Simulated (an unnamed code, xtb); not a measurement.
One start, two levels: [ReF6]+ (intended: SMILES [F][Re+]([F])([F])([F])([F])[F]), all coordinates scaled by 0.88.

```xyz
7

Re     0.0005     0.0005    -0.0008
F     -0.0462    -0.1250    -1.5205
F      0.0439     0.1257     1.5192
F     -0.8867    -1.2343     0.1283
F      1.2391    -0.8896     0.0348
F     -1.2394     0.8884    -0.0337
F      0.8888     1.2344    -0.1273
```
Charge +1, spin multiplicity 1.

With GFN2-xTB as run in xtb the first stationary point (minimum) lies 130.4 kcal/mol below the start; the intended bonds are there; point group Oh.

Q: What does PBE-D3(BJ)/def2-TZVP with def2 ECPs, restricted as run in the unnamed code give from the same start?

A: The same connectivity: the first stationary point (minimum) lies 428.7 kcal/mol below the start; the intended bonds are there; point group Oh.
Distances (Å): Re1–F2 1.814, Re1–F3 1.814, Re1–F4 1.814, Re1–F5 1.814, Re1–F6 1.814, Re1–F7 1.814; angles (°): F2–Re1–F3 180.0, F2–Re1–F4 90.0, F2–Re1–F5 90.0, F2–Re1–F6 90.0, F2–Re1–F7 90.0, F3–Re1–F4 90.0, F3–Re1–F5 90.0, F3–Re1–F6 90.0, F3–Re1–F7 90.0, F4–Re1–F5 90.0, F4–Re1–F6 90.0, F4–Re1–F7 180.0, F5–Re1–F6 180.0, F5–Re1–F7 90.0 (the first ones only). Spin–orbit coupling is left out, which matters for heavy atoms. Bonds are judged by distance (1.2 times the sum of covalent radii, 1.32 for bridging hydrogen, 1.5 where pieces are held stiffly; atoms across a flat four-ring of two O, N, S or halogen bridges, and doubly bridged s-block atoms, are not joined).
